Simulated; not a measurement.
`[F][SnH2][Br]`. Charge 0, multiplicity 1. Sn takes the def2 core potential.

| atom | x (Å) | y (Å) | z (Å) |
| --- | --- | --- | --- |
| F1 | 1.3838 | -1.1282 | 0.5003 |
| Sn2 | 0.0925 | 0.1585 | -0.0844 |
| Br3 | -2.0900 | -0.8044 | 0.5080 |
| H4 | 0.3712 | 1.5468 | 0.8476 |
| H5 | 0.2424 | 0.2273 | -1.7716 |

(1) List the harmonic frequencies (cm⁻¹, unscaled) at PBE0-D4/def2-TZVP. (Best estimate.)

(2) Is this a minimum?

(3) Give the ideal-gas thermochemistry at 298.15 K and 1 bar (rigid rotor, harmonic oscillator; point group Cs, symmetry number 1).

Results:

(1) The program gave: 131, 269, 426, 501, 615, 649, 667, 1983, 2000.

(2) Yes, all 9 modes are real.

(3) Zero-point energy 43.3 kJ/mol; H(298) − E = 58.6 kJ/mol; entropy 320.7 J/(mol·K), of which translation 176.1, rotation 114.4, vibration 30.2; G(298) − E = -37.0 kJ/mol.

Wall-clock times of runs on this molecule (5 atoms): PBE0-D4/def2-TZVP relaxation, 19 s; PBE0-D4/def2-TZVP vibrational analysis, 42 s. They ran on 2 threads of AMD EPYC 7R13. The hosts were shared with other jobs. The program was a development build.
